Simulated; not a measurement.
Reactions of `O[SiH]([SiH3])[GaH2]`.

Program: an electronic-structure code. Geometries: PBE0-D4/def2-TZVP. ΔE: electronic, gas phase. CCSD(T)/CBS is the MP2 limit (def2-TZVPP, def2-QZVPP) plus CCSD(T) − MP2 in def2-TZVPP, frozen cores. This one scheme is used for every species. Functionals use def2-TZVPP. Elements past krypton have def2 core potentials. For Ga, Te outer-core shells are correlated without core-valence functions, which leaves a few kJ/mol of doubt a bond. Scalar relativity is left out up to krypton. Each species was taken in one conformer, which may not be the lowest.

```
                                                                        reaction  CCSD(T)/CBS(def2) (kJ/mol)
                `O[SiH]([SiH3])[GaH2]` + H₂Te → `O[SiH]([SiH3])[TeH]` + `[GaH3]`                         -59
               `O[SiH]([SiH3])[GaH2]` + CH₃NH₂ → `C[NH][GaH2]` + `O[SiH2][SiH3]`                         -46
`O[SiH]([SiH3])[GaH2]` + `O[SiH](S)Cl` → `S[SiH](Cl)[O][GaH2]` + `O[SiH2][SiH3]`                           ?
                  `O[SiH]([SiH3])[GaH2]` + CH₃OH → `CO[SiH](O)[SiH3]` + `[GaH3]`                         -94
            `O[SiH]([SiH3])[GaH2]` + `B1CN1` → `[GaH2][N]1BC1` + `O[SiH2][SiH3]`                           ?
         `O[SiH]([SiH3])[GaH2]` + `[F][ZnH]` → `[F][Zn][GaH2]` + `O[SiH2][SiH3]`                         -42
                    `O[SiH]([SiH3])[GaH2]` + H–F → `[F][GaH2]` + `O[SiH2][SiH3]`                         -80
  `O[SiH]([SiH3])[GaH2]` + `OCC(F)(F)F` → `FC(F)(F)C[O][GaH2]` + `O[SiH2][SiH3]`                         -61
                        `O[SiH]([SiH3])[GaH2]` + H₂ → `O[SiH2][SiH3]` + `[GaH3]`                           ?
```

(1) Fill in the missing values. (Estimate.)

Largest T1 diagnostic: 0.018, for `[F][ZnH]`.

Answers

(1) Computed: `O[SiH]([SiH3])[GaH2]` + `O[SiH](S)Cl` → `S[SiH](Cl)[O][GaH2]` + `O[SiH2][SiH3]`: -80.4 kJ/mol; `O[SiH]([SiH3])[GaH2]` + `B1CN1` → `[GaH2][N]1BC1` + `O[SiH2][SiH3]`: -57.3 kJ/mol; `O[SiH]([SiH3])[GaH2]` + H₂ → `O[SiH2][SiH3]` + `[GaH3]`: -0.1 kJ/mol.

Wall times of runs on species here (2 to 13 atoms): PBE0-D4/def2-TZVPP single point (20 runs), 0.05 to 4.9 s each on 2 to 4 threads; CCSD(T)/def2-TZVPP single point (18 runs), 0.1 s to 5.9 min each on 2 to 4 threads, plus one NVIDIA H100 GPU for 2 of the runs; PBE0-D4/def2-TZVP relaxation (20 runs), 0.15 s to 3 min each on 2 to 4 threads; PBE0-D4/def2-TZVP vibrational analysis (20 runs), 0.15 s to 4.6 min each on 2 to 4 threads. They ran on various AMD EPYC, Arm Neoverse and Intel Xeon processors (where recorded). Some hosts and some GPUs were shared, so the times are rough. The program was a development build.
